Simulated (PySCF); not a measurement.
Can point charges reproduce the dipole moment of `[CH3][Ru]([CH3])(<-[C-]#[O+])(<-[C-]#[O+])(<-[C-]#[O+])<-[C-]#[O+]` (cis-RuMe2(CO)4)?

Coordinates (PBE0-D3(BJ)/def2-SVP, Å) and charges (e) from the PBE0/pcSseg-1 (def2-TZVP on Ru) density (PySCF):

```
atom       x       y       z  Mulliken  ESP-fitted
 Ru1  -0.407   0.004  -0.408   -0.8993     +0.4981
  C2  -0.348  -0.027   1.782   -0.3341     -0.5445
  H3  -1.228  -0.527   2.210   +0.1295     +0.1143
  H4  -0.308   0.989   2.198   +0.1345     +0.1088
  H5   0.555  -0.560   2.112   +0.1390     +0.1063
  C6  -0.248  -0.001  -2.340   +0.3845     +0.0010
  O7  -0.116  -0.007  -3.472   -0.2115     -0.1180
  C8   1.782   0.008  -0.307   -0.3346     -0.4769
  H9   2.228   0.600  -1.119   +0.1295     +0.0949
 H10   2.191  -1.009  -0.378   +0.1356     +0.0938
 H11   2.098   0.434   0.654   +0.1401     +0.0877
 C12  -2.342   0.035  -0.297   +0.3834     +0.0113
 O13  -3.477   0.060  -0.197   -0.2113     -0.1217
 C14  -0.167   1.906  -0.198   +0.4151     +0.2704
 O15   0.037   3.009  -0.008   -0.2074     -0.1953
 C16  -0.226  -1.904  -0.184   +0.4141     +0.2577
 O17  -0.053  -3.011   0.014   -0.2070     -0.1879
```

Task: Compute μ = Σ q r for each scheme (1 e·Å = 4.803 D) and compare with the dipole of the full density.

Result: The full density gives (-0.34, 0.00, -0.35) D, 0.49 D in size; dipole vectors point from the negative to the positive end.

```
    scheme     μx     μy     μz  size (D)  share of the full size (%)  angle to the full dipole (°)
  Mulliken   1.19  -0.02   1.19      1.69                         347                           179
ESP-fitted  -0.32  -0.01  -0.33      0.46                          95                             1
```

Task: Which set comes closest?

Result: Length of the difference vector: ESP-fitted 0.02 D, Mulliken 2.17 D. Closest: ESP-fitted. ESP charges are fitted to the potential around the molecule, whose slowest-falling term is the dipole's. The schemes that divide the density aren't constrained to reproduce the dipole.

Task: With the origin at the mean of the coordinates, (-0.002, 0.000, 0.004) Å, which are the largest single terms, by size, of the Mulliken dipole along the direction of the full one?

Result: C12 +3.41, C6 +3.41, O13 -2.61, O7 -2.60, Ru1 -2.50 D; all 17 atoms together -1.69 D. The single terms depend on the origin, their sum doesn't.

Task: Give the size of the full dipole in other units.

Result: 0.49 D = 0.191 au = 0.101 e·Å = 1.62 × 10⁻³⁰ C·m.

Isolated species at its PBE0-D3(BJ)/def2-SVP geometry, gas phase. Atoms past krypton carry effective core potentials; spin–orbit coupling is left out.

Timing: the PBE0/pcSseg-1 Ru:def2-TZVP NMR shielding run behind this (17 atoms in its input) needed 73 s of wall time on one thread of Arm Neoverse V2, with a peak memory of 1.3 GiB. The host was shared with other jobs, which can slow a run.
